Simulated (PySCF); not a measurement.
Geometry:
| atom | x (Å) | y (Å) | z (Å) |
| --- | --- | --- | --- |
| Al1 | 0.639 | -0.010 | 0.456 |
| C2 | 0.489 | -0.051 | 2.423 |
| H3 | -0.555 | 0.041 | 2.770 |
| H4 | 1.064 | 0.761 | 2.902 |
| H5 | 0.885 | -0.993 | 2.842 |
| C6 | 2.453 | -0.006 | -0.319 |
| H7 | 2.444 | -0.103 | -1.418 |
| H8 | 3.077 | -0.827 | 0.076 |
| H9 | 2.994 | 0.928 | -0.084 |
| N10 | -0.445 | 1.405 | -0.309 |
| C11 | -1.518 | 1.258 | -1.059 |
| C12 | -2.075 | 0.038 | -1.455 |
| C13 | -1.539 | -1.200 | -1.093 |
| N14 | -0.467 | -1.387 | -0.348 |
| H15 | -0.208 | 2.379 | -0.142 |
| H16 | -2.024 | 2.169 | -1.409 |
| H17 | -2.969 | 0.054 | -2.078 |
| H18 | -2.060 | -2.093 | -1.466 |
| H19 | -0.247 | -2.368 | -0.205 |

Geometry: PBE0-D3(BJ)/def2-SVP; GIAO absolute shieldings from PySCF 2.14, gas phase, non-relativistic, averaged over equivalent atoms.

At PBE/pcSseg-1 (pcSseg-2 on Al) (217 basis functions, 61 s wall time on 1 thread of an AMD EPYC 7R43 64-Core, shared host):
```tsv
atoms	σ (ppm)
Al1	398.4
C11/C13	20.1
C12	82.6
C2/C6	190.1
H16/H18	24.08
H15/H19	25.52
H17	26.58
H3/H4/H5/H7/H8/H9	32.00
N10/N14	75.7
```

Q: What do these become at PBE0/pcSseg-1 (pcSseg-2 on Al)?

A: 
```tsv
atoms	σ at PBE0/pcSseg-1 (pcSseg-2 on Al)	change
Al1	413.3	+14.9
C11/C13	17.6	-2.5
C12	89.1	+6.5
C2/C6	194.0	+3.9
H16/H18	23.95	-0.13
H15/H19	25.59	+0.07
H17	26.65	+0.07
H3/H4/H5/H7/H8/H9	32.07	+0.07
N10/N14	81.6	+5.9
```

The largest change is at Al1 (aluminium bonded to 2 C, 2 N). Cost: 217 basis functions, 57 s wall time on 1 thread of an AMD EPYC 7R43 64-Core, shared host. The order of the carbon signals is the same at both levels.
